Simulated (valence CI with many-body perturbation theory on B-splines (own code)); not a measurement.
# Run record, Fl¹⁰⁰⁺

Computed by configuration interaction combined with many-body perturbation theory (CI+MBPT): four valence electrons over a frozen Dirac-Fock core [Ne], radial functions for each j: 6 s, 6 p, 5 d, 3 f, 1 g, with the one-electron correlation potential Σ1 (screened to all orders), the two-electron term Σ2, the three-electron term Σ3, Breit, model QED; selected single and double excitations, second order for the rest, scaled by the run's own slope (own B-spline code, finite nucleus).

Command, and the settings that its task file holds:

```sh
python run_cv.py task.json out
```

```
atom Fl  Z=114  mass_number=290  rms_radius_fm=6.1036
core [Ne]
valence 3s2 3p2
avg = 1
basis = S
breit = 1
cap = 10000
capref = 1200
cscale = 1
de = 0.0
dress = 0
eps = 2e-08
extrap = 1
h = 0.27
hh = 1
l2 = 3
lcore = 6
maxit = 60
n2 = 5
natural = 1
nlev = 20
nno = [3, 3, 3, 2, 1]
nroot = 26
nsp = [3, 3, 2, 1, 0]
pt2 = 1
qed = 1
rmax = 0.37
rpa = 1
s1 = 1
s2 = 1
s3 = 1
screen = 1
tol = 2e-05
whole = 1
```

It took 24 s on 1 thread of AMD EPYC 7R43 64-Core Processor (Zen 3), with other jobs on the host.

Log. The first blocks belong to the next ion, which gives the ionisation energy. Fields: 2J, parity (1 odd), roots, reference size, generating configurations, candidates as configurations/state functions, variational space P, stored matrix elements, Davidson steps; e2 is the range of second-order energies in hartree. The first line gives the box (bohr), its intervals, the orbitals and the steps of their self-consistent field. Window is the range of levels sought, series limit the energy at which the first omitted orbital would enter, core excitation an estimate of the first excitation out of the core, left out the lowest levels not solved, and shifts from estimates the range by which levels moved from their first estimate, all in cm⁻¹.

```
rmax 0.4 intervals 49 orbitals 36 references ['3s2 3p2', '3s2 3p 3d', '3s 3p3', '3s2 3d2', '3s 3p2 3d'] scf 2 t 1.2
2J=1 par=1 roots 2 ref 37 generators 2 cand 653/940 P 580/852 nnz 0 it 0
2J=1 par=1 roots 2 ref 37 generators 3 cand 344/493 P 633/929 nnz 0 it 0
   second order: generators 5 cand 291/416 e2 -0.00000 -0.00000
reference levels 432, estimated 127, window 56710030 1/cm; series limit 76602933, core excitation 151914445
2J=0 par=0 roots 5 ref 27 generators 8 cand 1704/2883 P 2243/3511 nnz 9.8e+05 it 4
2J=0 par=0 roots 5 ref 27 generators 10 cand 1405/2509 P 2422/3840 nnz 1.1e+06 it 4
   second order: generators 14 cand 1424/2434 e2 -0.00001 -0.00000
2J=2 par=0 roots 4 ref 45 generators 3 cand 1362/5062 P 1175/3563 nnz 1.4e+06 it 4
2J=2 par=0 roots 4 ref 45 generators 5 cand 2016/9286 P 1983/6857 nnz 5.2e+06 it 5
   second order: generators 9 cand 2345/9128 e2 -0.00002 -0.00001
2J=4 par=0 roots 8 ref 63 generators 10 cand 3033/16532 P 1180/3585 nnz 1.3e+06 it 5
2J=4 par=0 roots 8 ref 63 generators 13 cand 2963/16928 P 2468/9999 nnz 9.6e+06 it 7
   second order: generators 21 cand 2377/12994 e2 -0.00005 -0.00000
2J=4 par=1 roots 7 ref 58 generators 10 cand 3036/16418 P 1122/3575 nnz 1.4e+06 it 4
2J=4 par=1 roots 7 ref 58 generators 13 cand 2971/16825 P 2475/9996 nnz 9.2e+06 it 5
   second order: generators 18 cand 1618/10404 e2 -0.00002 -0.00000
2J=2 par=1 roots 6 ref 53 generators 9 cand 2772/11659 P 1338/3570 nnz 1.3e+06 it 4
2J=2 par=1 roots 6 ref 53 generators 12 cand 2668/11638 P 2487/8060 nnz 5.8e+06 it 5
   second order: generators 16 cand 1519/7148 e2 -0.00002 -0.00000
2J=6 par=1 roots 4 ref 43 generators 7 cand 2705/15888 P 1110/3560 nnz 1.4e+06 it 4
2J=6 par=1 roots 4 ref 43 generators 9 cand 2872/17270 P 2291/9376 nnz 8.5e+06 it 5
   second order: generators 14 cand 1691/11454 e2 -0.00002 -0.00001
2J=6 par=0 roots 3 ref 43 generators 4 cand 2479/14955 P 948/3555 nnz 1.5e+06 it 4
2J=6 par=0 roots 3 ref 43 generators 4 cand 2224/13940 P 1975/8903 nnz 8.5e+06 it 5
   second order: generators 9 cand 1710/10261 e2 -0.00001 -0.00001
2J=0 par=1 roots 3 ref 21 generators 5 cand 1459/2473 P 2118/3212 nnz 8.4e+05 it 4
2J=0 par=1 roots 3 ref 21 generators 7 cand 1516/2738 P 2197/3334 nnz 8.9e+05 it 4
   second order: generators 9 cand 1437/2616 e2 -0.00000 -0.00000
2J=8 par=0 roots 2 ref 31 generators 3 cand 2049/12270 P 1117/3541 nnz 1.4e+06 it 4
2J=8 par=0 roots 2 ref 31 generators 4 cand 1987/12599 P 2109/9290 nnz 8.9e+06 it 5
   second order: generators 9 cand 1523/8290 e2 -0.00001 -0.00001
2J=8 par=1 roots 1 ref 23 generators 3 cand 1956/10404 P 947/3526 nnz 1.6e+06 it 4
2J=8 par=1 roots 1 ref 23 generators 3 cand 1694/9399 P 1256/4939 nnz 3.2e+06 it 4
   second order: generators 5 cand 1613/9415 e2 -0.00001 -0.00001
left out: unestimated 83216200, estimated 59668067, shifts from estimates 0 to 132
operators 0.8
```

The Davidson iterations converged. The settings are bad on purpose, so the numbers may not be properties of the ion.

No measured spectrum was set against this ion. As an estimate, large intervals hold to a few tenths of a per cent, small ones and those within an open d or f shell to about a per cent. The start configuration was taken from a lighter ion of the sequence.

```yaml
Valence_energy: -3068.7 hartree
Ionisation_energy: 20344 eV
Reference_configurations_for_the_orbitals: 3s2 3p2, 3s2 3p 3d, 3s 3p3, 3s2 3d2, 3s 3p2 3d
Radial_orbitals: 36
Box_radius: 0.37 bohr
Largest_variational_space: 9999
Lowest_levels: (3s^2 3p1/2^2) J=0 0.0, (3s^2 3p1/2 3p3/2) J=1 3308.7, (3s^2 3p1/2 3p3/2) J=2 3321.4, (3s 3p1/2^2 3p3/2) J=2 3641.9, (3s 3p1/2^2 3p3/2) J=1 3679.3, (3s^2 3p1/2 3d3/2) J=2 3689.6, (3s^2 3p1/2 3d3/2) J=1 3786.1, (3s 3p1/2^2 3d3/2) J=1 4032.9, (3s 3p1/2^2 3d3/2) J=2 4047.3, (3s^2 3p1/2 3d5/2) J=2 4316.7, (3s^2 3p1/2 3d5/2) J=3 4322.0, (3s 3p1/2^2 3d5/2) J=3 4651.2, (3s 3p1/2^2 3d5/2) J=2 4679.0, (3s^2 3p3/2^2) J=2 6650.1 eV
```

Levels are named by their leading jj configuration (3d3/2^4 stands for four electrons in 3d with j = 3/2), which in mixed levels can hold well under half, so a name can repeat and another be missing.
